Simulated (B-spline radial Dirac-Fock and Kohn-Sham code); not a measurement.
## Radiative decay of the L3 hole in Es⁺

System: Es⁺, [Rn] 5f11 7s1.

These are calculated numbers from a radial atomic solver; the model is one-electron (LDA, Dirac) transition rates at Dirac-Fock energies.

```
        line  multipole  energy (eV)  width (meV)  share (%)
  Lℓ (L3-M1)         E1      13394.2          253       5.02
       L3-M2         E2      13816.2         3.37     0.0669
       L3-M3         E2      15113.5         3.10     0.0616
 Lα2 (L3-M4)         E1      15763.8          379       7.53
 Lα1 (L3-M5)         E1      16012.1         3330       66.1
 Lβ6 (L3-N1)         E1      18494.2         65.6       1.30
Lβ15 (L3-N4)         E1      19349.7         78.2       1.55
 Lβ2 (L3-N5)         E1      19412.8          724       14.4
       L3-N6         E2            –         1.33     0.0265
       L3-N7         E2            –         7.29      0.145
 Lβ7 (L3-O1)         E1      19943.9         17.9      0.356
       L3-O4         E1      20235.4         16.5      0.327
 Lβ5 (L3-O5)         E1      20248.8          152       3.02
       L3-P1         E1            –         3.59     0.0713
```

The listed lines hold 99.9 % of the radiative rate. A dash stands for an energy that rests on an unreliable hole state. The radiative width is 5.04 eV in the length form and 5.11 eV in the velocity form; the two differ because the transition energies are not eigenvalue differences of the potential that gave the orbitals.
